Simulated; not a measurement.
Values are calculated unless marked as measured or tabulated.
Cn I, 112 electrons, occupied as [Hg] 5f14 6p5 6d10 7s2 7d1 (a chosen configuration; the ground configuration is not known).

Code: a radial shooting solver on a logarithmic mesh with Libxc functionals. Model: scalar-relativistic Kohn-Sham, SOGGA, spin-polarised, spherical densities, finite nucleus; open shells are filled with parallel spins first (spin-orbit coupling, left out, can overturn this in heavy ions); Fermi nuclear charge, rms radius 6.07 fm (estimated from 0.836 A^(1/3) + 0.57 fm).

Energy parts (hartree):
part                        energy
total                  -46895.3638
kinetic                 62043.0837
electron-nucleus      -124942.2917
Hartree                 16674.8768
exchange-correlation     -671.0325

Orbitals (lengths in bohr, moments of r in powers of bohr; <r^-3> diverges for s and p1/2):
| orbital | occ. | eigenvalue (hartree) | <r^4> | <r^-3> |
|---|---|---|---|---|
| 1s up | 1 | -7059.487 | 6.229e-08 | - |
| 1s down | 1 | -7059.483 | 6.229e-08 | - |
| 2s up | 1 | -1437.193 | 7.579e-06 | - |
| 2s down | 1 | -1437.191 | 7.579e-06 | - |
| 2p up | 3 | -1080.261 | 9.216e-06 | 116100 |
| 2p down | 3 | -1080.258 | 9.216e-06 | 116100 |
| 3s up | 1 | -385.2061 | 0.0002701 | - |
| 3s down | 1 | -385.2040 | 0.0002701 | - |
| 3p up | 3 | -289.9871 | 0.0004017 | 30550 |
| 3p down | 3 | -289.9850 | 0.0004017 | 30550 |
| 3d up | 5 | -232.0825 | 0.0003246 | 2681 |
| 3d down | 5 | -232.0804 | 0.0003246 | 2681 |
| 4s up | 1 | -110.0520 | 0.005043 | - |
| 4s down | 1 | -110.0490 | 0.005043 | - |
| 4p up | 3 | -79.24294 | 0.008215 | 8866 |
| 4p down | 3 | -79.23986 | 0.008215 | 8867 |
| 4d up | 5 | -57.21866 | 0.01001 | 733.8 |
| 4d down | 5 | -57.21539 | 0.01001 | 733.8 |
| 4f up | 7 | -36.76266 | 0.009100 | 172.2 |
| 4f down | 7 | -36.75956 | 0.009099 | 172.2 |
| 5s up | 1 | -28.65876 | 0.07294 | - |
| 5s down | 1 | -28.65270 | 0.07294 | - |
| 5p up | 3 | -18.40256 | 0.1339 | 2534 |
| 5p down | 3 | -18.39688 | 0.1338 | 2534 |
| 5d up | 5 | -10.39124 | 0.2301 | 185.0 |
| 5d down | 5 | -10.38391 | 0.2295 | 185.1 |
| 6s up | 1 | -5.38130 | 1.268 | - |
| 6s down | 1 | -5.35509 | 1.266 | - |
| 5f up | 7 | -3.06737 | 0.5654 | 31.49 |
| 5f down | 7 | -3.05446 | 0.5623 | 31.58 |
| 6p up | 3 | -2.61908 | 3.240 | 511.2 |
| 6p down | 2 | -2.58988 | 3.267 | 510.4 |
| 6d up | 5 | -0.60641 | 16.38 | 22.00 |
| 6d down | 5 | -0.58843 | 17.02 | 21.54 |
| 7s up | 1 | -0.57863 | 52.01 | - |
| 7s down | 1 | -0.57422 | 52.59 | - |
| 7p up | 0 | -0.17070 | 405.0 | 38.85 |
| 7p down | 0 | -0.16831 | 348.7 | 39.38 |
| 7d up | 1 | -0.02832 | 20070 | 0.1334 |

The highest occupied level is 7d up at -0.771 eV. The configuration is held as typed, so some empty levels lie below it. Summed over all electrons, <r^2> = 184.3 bohr^2, which gives a Langevin (diamagnetic) susceptibility term of -146 x 10^-6 cm^3/mol. The spin density at the nucleus is -20.84 e/bohr^3 (1s -12.29, 2s 4.51, 3s 4.50, 4s 1.47, 5s 3.49, 6s -48.42, 7s 25.89). The electron density at the nucleus is 4.047e+07 e/bohr^3 (large components only). Spin moment in Bohr magnetons: 2.

Cost: the calculation behind this took 0.66 s of wall time on one thread (processor not recorded).
